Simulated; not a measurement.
Values are calculated unless marked as measured or tabulated.
Species: Br3+. Configuration: [Ar] 3d10 4s2 4p2. Code: a radial shooting solver on a logarithmic mesh with Libxc functionals. Model: scalar-relativistic Kohn-Sham, PBE, spin-polarised, spherical densities, finite nucleus; open shells are filled with parallel spins first; Fermi nuclear charge, rms radius 4.1629 fm.

Local quantities along the radius. ELF = 1/(1 + alpha^2) is the electron localisation function; alpha = (tau - tau_W)/tau_unif compares the Pauli kinetic energy density with that of the uniform gas (summed over spins); 4 pi r^2 rho is in e/bohr. tau is taken from the large components.

| r (bohr) | ELF | alpha | 4 pi r^2 rho |
|---|---|---|---|
| 0.001637 | 1.000 | 0.01926 | 1.093 |
| 0.001875 | 1.000 | 0.01931 | 1.399 |
| 0.002131 | 1.000 | 0.01946 | 1.759 |
| 0.002442 | 1.000 | 0.01974 | 2.239 |
| 0.002775 | 1.000 | 0.02012 | 2.802 |
| 0.003179 | 1.000 | 0.02067 | 3.543 |
| 0.003613 | 1.000 | 0.02135 | 4.402 |
| 0.00414 | 1.000 | 0.02228 | 5.518 |
| 0.004705 | 0.999 | 0.02338 | 6.793 |
| 0.00539 | 0.999 | 0.02485 | 8.422 |
| 0.006127 | 0.999 | 0.02658 | 10.25 |
| 0.007019 | 0.999 | 0.02890 | 12.52 |
| 0.007978 | 0.999 | 0.03166 | 15.00 |
| 0.00914 | 0.999 | 0.03541 | 17.99 |
| 0.01039 | 0.998 | 0.03997 | 21.12 |
| 0.0119 | 0.998 | 0.04633 | 24.72 |
| 0.01353 | 0.997 | 0.05431 | 28.29 |
| 0.0155 | 0.996 | 0.06586 | 32.10 |
| 0.01761 | 0.993 | 0.08095 | 35.54 |
| 0.02018 | 0.989 | 0.1038 | 38.78 |
| 0.02293 | 0.982 | 0.1351 | 41.21 |
| 0.02607 | 0.968 | 0.1814 | 42.81 |
| 0.02986 | 0.938 | 0.2562 | 43.42 |
| 0.03394 | 0.883 | 0.3646 | 42.93 |
| 0.03889 | 0.774 | 0.5400 | 41.42 |
| 0.0442 | 0.622 | 0.7789 | 39.41 |
| 0.05063 | 0.452 | 1.102 | 37.25 |
| 0.05755 | 0.339 | 1.397 | 35.85 |
| 0.06593 | 0.295 | 1.546 | 35.73 |
| 0.07494 | 0.325 | 1.442 | 37.29 |
| 0.08585 | 0.428 | 1.157 | 40.66 |
| 0.09758 | 0.564 | 0.8793 | 44.80 |
| 0.1118 | 0.693 | 0.6659 | 48.99 |
| 0.1271 | 0.766 | 0.5528 | 51.37 |
| 0.1456 | 0.789 | 0.5164 | 51.02 |
| 0.1654 | 0.757 | 0.5662 | 47.63 |
| 0.1895 | 0.642 | 0.7474 | 41.58 |
| 0.2154 | 0.456 | 1.092 | 35.26 |
| 0.2468 | 0.289 | 1.567 | 30.05 |
| 0.2805 | 0.250 | 1.733 | 28.04 |
| 0.3214 | 0.341 | 1.391 | 29.16 |
| 0.3653 | 0.516 | 0.9678 | 31.99 |
| 0.4151 | 0.673 | 0.6973 | 34.49 |
| 0.4756 | 0.758 | 0.5648 | 34.75 |
| 0.5406 | 0.777 | 0.5351 | 31.94 |
| 0.6193 | 0.746 | 0.5839 | 26.30 |
| 0.7039 | 0.657 | 0.7219 | 19.91 |
| 0.8064 | 0.489 | 1.022 | 13.65 |
| 0.9166 | 0.313 | 1.483 | 9.227 |
| 1.05 | 0.214 | 1.914 | 6.315 |
| 1.193 | 0.242 | 1.769 | 4.871 |
| 1.367 | 0.417 | 1.183 | 4.048 |
| 1.554 | 0.640 | 0.7497 | 3.428 |
| 1.78 | 0.774 | 0.5398 | 2.673 |
| 2.024 | 0.797 | 0.5054 | 1.887 |
| 2.318 | 0.736 | 0.5986 | 1.125 |
| 2.635 | 0.589 | 0.8357 | 0.5927 |
| 3.019 | 0.344 | 1.381 | 0.2517 |
| 3.431 | 0.136 | 2.518 | 0.09352 |
| 3.931 | 0.032 | 5.510 | 0.02612 |
| 4.468 | 0.006 | 13.41 | 0.006189 |
| 5.119 | 0.001 | 41.42 | 0.001006 |
| 5.818 | 0.000 | 145.4 | 0.0001347 |

On this mesh the ELF has minima near r = 0.066, 0.28, 1.1 bohr, which separate the shells, and maxima near 0.15 (0.79), 0.54 (0.78), 2.0 (0.80).

Self-consistent cycle (total energy in hartree, residual of the potential): 1: -2595.529773, 1e+01; 2: -2601.580284, 5e+00; 3: -2603.838929, 5e-01; 4: -2603.859447, 5e-01; 5: -2603.888948, 1e-01; 6: -2603.891925, 2e-02; 7: -2603.891949, 5e-03; 8: -2603.891946, 2e-04; 9: -2603.891946, 2e-05; 10: -2603.891946, 6e-06; 11: -2603.891946, 1e-05; 12: -2603.891946, 9e-06; 13: -2603.891946, 1e-08; 14: -2603.891946, 6e-09.

The calculation behind this took 0.15 s (wall time) on one thread (processor not recorded).
